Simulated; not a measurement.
All-electron atom: Rf in [Rn] 5f13 6d3 7s2 (not the ground configuration).

Calculated with a radial shooting solver on a logarithmic mesh with Libxc functionals: Dirac Kohn-Sham, PBEsol, spin-unpolarised, spherical densities, finite nucleus; open shells fill j = l - 1/2 first; Fermi nuclear charge, rms radius 5.95 fm (estimated from 0.836 A^(1/3) + 0.57 fm).

Energy parts (hartree):
part                        energy
total                  -38703.5935
kinetic                 51335.4147
electron-nucleus      -103574.3236
Hartree                 14131.6907
exchange-correlation     -596.3753

Orbitals (lengths in bohr, moments of r in powers of bohr; <r^-3> diverges for s and p1/2; r(max) is where P^2 peaks):
orbital,occ.,eigenvalue (hartree),<r^-3>,r(max)
1s1/2,2,-5772.512,-,0.006359
2s1/2,2,-1132.663,-,0.03979
2p1/2,2,-1099.344,-,0.02713
2p3/2,4,-835.1988,55690,0.03777
3s1/2,2,-296.8370,-,0.1134
3p1/2,2,-281.0095,-,0.1039
3p3/2,4,-218.2405,14600,0.1247
3d3/2,4,-193.3721,2630,0.09487
3d5/2,6,-181.7084,1863,0.1002
4s1/2,2,-81.00143,-,0.2511
4p1/2,2,-73.48973,-,0.2457
4p3/2,4,-56.14849,4119,0.2846
4d3/2,4,-44.34219,715.4,0.2708
4d5/2,6,-41.34122,490.5,0.2813
4f5/2,6,-25.78467,129.6,0.2328
4f7/2,8,-24.93176,119.1,0.2373
5s1/2,2,-19.32827,-,0.5064
5p1/2,2,-16.13042,-,0.5143
5p3/2,4,-11.46564,1100,0.5903
5d3/2,4,-6.78918,166.9,0.6192
5d5/2,6,-6.10542,111.9,0.6422
5f5/2,6,-0.84698,18.13,0.7316
5f7/2,7,-0.73316,16.16,0.7468
6s1/2,2,-2.93209,-,1.044
6p1/2,2,-1.92052,-,1.118
6p3/2,4,-1.13769,169.2,1.330
6d3/2,3,-0.12305,10.30,1.795
6d5/2,0,-0.08426,5.914,1.935
7s1/2,2,-0.22061,-,2.704

The highest occupied level is 6d3/2 at -3.348 eV. The density falls to 0.001 e/bohr^3 at r = 4.89 bohr. The electron density at the nucleus is 1.716e+07 e/bohr^3. Summed over all electrons, <r^2> = 87.20 bohr^2, which gives a Langevin (diamagnetic) susceptibility term of -69.1 x 10^-6 cm^3/mol.

Timing: the run behind this needed 0.24 s on one thread (processor not recorded).
